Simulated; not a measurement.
Reactions of F$_{2}$GeH$_{4}$Si (`[F][GeH]([F])[SiH3]`).

Gas-phase electronic energies from the program, PBE0-D4/def2-TZVP geometries. CCSD(T)/CBS adds triple-zeta CCSD(T) − MP2 to the extrapolated MP2 energy (def2 sets, frozen cores). This one scheme is used for every species. For As, Ge outer-core shells are correlated without core-valence functions, which leaves a few kJ/mol of doubt a bond. Scalar relativity is left out up to krypton. One conformer a species, not always the lowest.

Task: Order these by ΔE at CCSD(T)/CBS, lowest first. (Estimate.)
A. `[F][GeH]([F])[SiH3]` + H₂O → `[OH][GeH]([F])[F]` + SiH₄
B. `[F][GeH]([F])[SiH3]` + `CO[AsH2]` → `C[O][GeH]([F])[F]` + `[SiH3][AsH2]`
C. `[F][GeH]([F])[SiH3]` + `[OH][GeH]1[CH2][SiH2]1` → `[SiH3][GeH]1[CH2][SiH2]1` + `[OH][GeH]([F])[F]`
D. `[F][GeH]([F])[SiH3]` → `[F][Ge][F]` + SiH₄
E. `[F][GeH]([F])[SiH3]` + fluoromethane → `F[CH2][GeH]([F])[SiH3]` + H–F
F. `[F][GeH]([F])[SiH3]` + `C[B](C)[GeH3]` → `[F][GeH]([F])[GeH3]` + `CB(C)[SiH3]`
G. `[F][GeH]([F])[SiH3]` + `C[SiH]([AlH2])[SiH3]` → `[F][GeH]([AlH2])[SiH3]` + `C[SiH](F)[SiH3]`
H. `[F][GeH]([F])[SiH3]` + H₂O → `[OH][GeH]([F])[SiH3]` + H–F

Result: B (-92.3 kJ/mol), G (-81.5 kJ/mol), C (-58.8 kJ/mol), A (-33.9 kJ/mol), F (+1.1 kJ/mol), H (+26.4 kJ/mol), D (+43.2 kJ/mol), E (+91.5 kJ/mol).

Largest T1 diagnostic: 0.015, for `[F][Ge][F]`.

Wall-clock times of runs on species here: PBE0-D4/def2-TZVP vibrational analysis (17 runs), 0.8 s to 3.4 min each. They ran on 2 to 4 threads of various AMD EPYC, Arm Neoverse and Intel Xeon processors (where recorded), plus one NVIDIA H100 GPU for one of the runs. Some shared hosts and GPUs; development build.
